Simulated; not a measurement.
A set of 12 reactions (redistribution), with CCSD(T)/CBS values in kJ/mol:

```
                                                                                             reaction      ΔE
            `[OH][Hf]([Cl])([Cl])[I]` + `CO[SiH](Cl)OC` → `C[O][Hf]([OH])([Cl])[Cl]` + `CO[SiH](Cl)I`    32.0
                      `C[O][GeH]([F])[O]C` + `N[SiH](F)[SeH]` → `C[O][GeH]([F])[SeH]` + `CO[SiH](N)F`   -68.4
                                  `COB([SiH3])Cl` + `ClC1O[SiH2]1` → `COB(Cl)Cl` + `[SiH3]C1O[SiH2]1`  -146.3
            `[NH]=[Ta]([F])([F])[F]` + `N[SiH2][SbH2]` → `[NH]=[Ta]([NH2])([F])[F]` + `F[SiH2][SbH2]`   -17.2
                                  `CO[SiH2]N[SiH2]Cl` + `BC[SiH3]` → `B[SiH2]OC` + `[SiH3]CN[SiH2]Cl`   216.2
                                          `CB(F)CCl` + `[SiH3][GaH2]` → `CB([SiH3])CCl` + `[F][GaH2]`    78.4
                        `CO[SiH2]N[SiH2]Cl` + `C[B](C)[AlH2]` → `C[SiH2]N[SiH2]Cl` + `CO[B](C)[AlH2]`   -32.0
`Cl[SiH2]S[SiH2]Cl` + `F[Si](F)(Cl)[S][GeH2][Cl]` → `Cl[SiH2][S][GeH2][Cl]` + `F[Si](F)(Cl)S[SiH2]Cl`    -0.2
                            `C[Si]1([SeH])CO1` + `O[Si](O)(O)S` → `O[Si](O)(O)[SeH]` + `C[Si]1(S)CO1`     3.0
                              `OP[SiH2][GaH2]` + `[AlH2][SiH2]S` → `[AlH2][SiH2][SiH2][GaH2]` + `OPS`    45.0
                                 `[SH][SnH]([Cl])[Cl]` + `FB(F)Cl` → `[F][SnH]([Cl])[Cl]` + `FB(S)Cl`    83.4
                      `B[Si](B)(C)[SiH3]` + `[OH][GeH2][F]` → `[BH2][GeH2][OH]` + `B[Si](C)(F)[SiH3]`   -19.1
```

Isolated molecules relaxed with PBE0-D4/def2-TZVP; ΔE leaves out vibrations. CCSD(T)/CBS adds triple-zeta CCSD(T) − MP2 to the extrapolated MP2 energy (def2 sets, frozen cores). DFT in def2-TZVPP. B3LYP here is the variant with VWN-RPA as its local correlation; programs differ in this. def2 core potentials past Kr. For Ga, Ge, Hf, I, Sb, Se, Sn, Ta outer-core shells are correlated without core-valence functions, which leaves a few kJ/mol of doubt a bond. Scalar relativity is left out up to krypton. One conformer a species, not always the lowest. Close contacts that the SMILES don't draw, and that count in the energies: Cl···B 2.32 Å in `CB([SiH3])CCl`; Ga···O 2.19 Å in `OP[SiH2][GaH2]`; H···B 1.31 Å in `B[Si](B)(C)[SiH3]`.

**Question.** Give the mean, mean absolute and largest difference (level minus CCSD(T)/CBS, kJ/mol) for: PBE-D4, r2SCAN-D4, PBE0-D4, B3LYP-D4, ωB97X-V, ωB97M-V, B2PLYP, HF/def2-TZVPP, SCS-MP2/def2-TZVPP, CCSD/def2-TZVPP, HF/def2-QZVPP, MP2/def2-QZVPP, HF/CBS(def2), MP2/CBS(def2). (An estimate is asked.)

**Answer.** The program gave:
```
             level  mean  mean absolute  largest
            PBE-D4   1.9           12.9     61.3
         r2SCAN-D4   2.7            5.9     38.1
           PBE0-D4   2.5            7.3     38.0
          B3LYP-D4  -1.6            4.1     -8.9
           ωB97X-V  -0.7            3.5     10.6
           ωB97M-V   1.7            3.4     11.4
            B2PLYP  -1.1            2.4     -6.5
     HF/def2-TZVPP  -7.5           18.2   -136.1
SCS-MP2/def2-TZVPP  -0.2            3.1     -7.7
   CCSD/def2-TZVPP  -0.6            4.2    -22.5
     HF/def2-QZVPP  -7.9           17.9   -135.4
    MP2/def2-QZVPP   2.3            5.4     24.7
      HF/CBS(def2)  -7.9           17.8   -135.3
     MP2/CBS(def2)   2.0            5.1     23.5
```

The largest T1 diagnostic in the set is 0.019, for `[NH]=[Ta]([F])([F])[F]` (customary mark 0.02).

CCSD(T)/CBS is a level of theory with its own doubt, and the functionals carry their triple-zeta basis error, so these figures describe this set and don't rank the functionals.

Wall times of runs on species here (4 to 15 atoms): PBE-D4/def2-TZVPP single point (47 runs), 1.2 to 23 s each on 2 to 4 threads, plus one NVIDIA H100 GPU for 7 of the runs; B3LYP-D4/def2-TZVPP single point (47 runs), 1.7 to 23 s each on 2 to 4 threads, plus one NVIDIA H100 GPU for 7 of the runs; CCSD(T)/def2-QZVPP single point (3 runs), 3.1 to 17 s each on one NVIDIA H100 GPU, with 2 threads; wB97M-V/def2-TZVPP single point (47 runs), 3.4 to 37 s each on 2 to 4 threads, plus one NVIDIA H100 GPU for 7 of the runs; PBE0-D4/def2-TZVP relaxation (47 runs), 7.5 s to 3.2 min each on 2 to 4 threads, plus one NVIDIA H100 GPU for 11 of the runs; PBE0-D4/def2-TZVP vibrational analysis (30 runs), 17 s to 4.9 min each on 2 to 4 threads, plus one NVIDIA H100 GPU for 2 of the runs. They ran on various AMD EPYC, Arm Neoverse and Intel Xeon processors (where recorded). Some hosts and some GPUs were shared with other jobs. The program was a development build.
